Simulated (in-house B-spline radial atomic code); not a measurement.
## Ionising Cm IV (Cm3+) with different functionals

Computed with an all-electron radial atomic-structure program (B-spline basis): scalar-relativistic (spin-free X2C) Hamiltonian, Fermi nucleus of rms radius 5.81532 fm, spin-polarised at highest spin, spherical fractional occupations for the functionals, and exact exchange of hybrids averaged over the configuration. The ionisation energy is the difference of two self-consistent energies, [Rn] 5f7 → [Rn] 5f6, without Breit or QED terms; ε is the level of the shell that loses the electron (its least bound occupied spin orbital). There is no spin-orbit coupling in this Hamiltonian.

```csv
method,rung,ΔSCF (eV),-ε(5f) (eV)
PBE0,global hybrid,39.45,34.33
B3LYP,global hybrid,39.37,33.77
TPSSh,global hybrid,39.55,32.94
BHandHLYP,global hybrid,38.91,36.30
r2SCAN0,global hybrid,39.68,34.57
B97-1,global hybrid,39.37,33.86
HSE06,range-separated hybrid,39.44,33.91
wB97X,range-separated hybrid,39.21,36.69
CAM-B3LYP,range-separated hybrid,39.24,35.62
LC-wPBE,range-separated hybrid,39.33,36.96
```

(1) Among the functionals, which spreads more, the ΔSCF values or the orbital energies?

(2) How do they compare with the NIST value?

Answers

(1) The orbital energies: ΔSCF values span about 0.77 eV and the orbital energies 4.02 eV; here energy differences depend much less on the functional than eigenvalues do.

(2) NIST lists 37.7 eV ± 0.4 (semi-empirical, ground level to ground level). Errors run from +1.21 to +1.98 eV. The correlated functionals all miss on the same side by more than they spread, so the cause is common to them (spin-orbit coupling, Breit-QED terms, multiplet and fine-structure energies, or a listed next ion that isn't the cheapest removal here) and closeness doesn't rank the functionals.

Timing: 10 timed runs behind this needed 2.6 to 25 s of wall time each (median 4.3 s), on one thread (processor not recorded).
